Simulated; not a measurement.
The seaborgium ion Sg3+, 103 electrons, occupied as [Rn] 5f14 6d3 (the NIST ground configuration). All-electron calculation, scalar-relativistic Kohn-Sham, BLYP, spin-unpolarised, spherical densities, point nucleus. Program: a radial shooting solver on a logarithmic mesh with Libxc functionals.

Normalised radial functions P(r) = r R(r), r in bohr:

r              5p       5f       6d
0.0025     0.0424   0.0000   0.0002
0.00291    0.0531   0.0000   0.0003
0.003388   0.0663   0.0000   0.0004
0.003944   0.0826   0.0000   0.0006
0.004592   0.1025   0.0000   0.0009
0.005345   0.1265   0.0000   0.0014
0.006223   0.1552   0.0001   0.0020
0.007245   0.1890   0.0001   0.0030
0.008367   0.2258   0.0002   0.0043
0.00974    0.2695   0.0003   0.0062
0.01134    0.3172   0.0006   0.0090
0.0132     0.3670   0.0010   0.0128
0.01537    0.4157   0.0017   0.0182
0.01789    0.4584   0.0029   0.0256
0.02083    0.4882   0.0048   0.0354
0.02425    0.4966   0.0080   0.0483
0.02823    0.4735   0.0131   0.0645
0.03286    0.4091   0.0212   0.0843
0.03825    0.2958   0.0337   0.1071
0.04453    0.1321   0.0525   0.1316
0.05184   -0.0737   0.0802   0.1551
0.05987   -0.2877   0.1170   0.1725
0.0697    -0.4980   0.1698   0.1805
0.08115   -0.6433   0.2387   0.1713
0.09447   -0.6701   0.3233   0.1390
0.11      -0.5386   0.4196   0.0805
0.128     -0.2432   0.5179  -0.0015
0.149      0.1688   0.6022  -0.0960
0.1735     0.5937   0.6507  -0.1834
0.202      0.8921   0.6388  -0.2385
0.2352     0.9343   0.5446  -0.2374
0.2738     0.6568   0.3572  -0.1671
0.3187     0.1030   0.0834  -0.0345
0.371     -0.5780  -0.2486   0.1304
0.4285    -1.1569  -0.5747   0.2735
0.4988    -1.5303  -0.8782   0.3620
0.5807    -1.5837  -1.0906   0.3500
0.676     -1.3624  -1.1832   0.2295
0.787     -0.9961  -1.1572   0.0239
0.9162    -0.6233  -1.0375  -0.2226
1.067     -0.3333  -0.8612  -0.4610
1.242     -0.1511  -0.6655  -0.6505
1.446     -0.0573  -0.4795  -0.7660
1.683     -0.0178  -0.3216  -0.7993
1.959     -0.0044  -0.1998  -0.7573
2.281     -0.0009  -0.1141  -0.6570
2.634     -0.0001  -0.0613  -0.5293
3.066     0.0000  -0.0285  -0.3843
3.57      0.0000  -0.0116  -0.2510
4.156     0.0000  -0.0040  -0.1450
4.838     0.0000  -0.0012  -0.0723
5.632     0.0000  -0.0003  -0.0305
6.557     0.0000  0.0000  -0.0106

5p: eigenvalue -399.72 eV, 3 radial nodes at r = 0.0492, 0.140, 0.326 bohr, <r> = 0.579 bohr, 90 % of the charge inside 0.821 bohr. 5f: eigenvalue -57.421 eV, 1 radial node at r = 0.332 bohr, <r> = 0.860 bohr, 90 % of the charge inside 1.33 bohr. 6d: eigenvalue -29.077 eV, 3 radial nodes at r = 0.128, 0.329, 0.799 bohr, <r> = 1.99 bohr, 90 % of the charge inside 2.96 bohr.

Time and hardware: the run behind this took 0.28 s on one thread (processor not recorded).
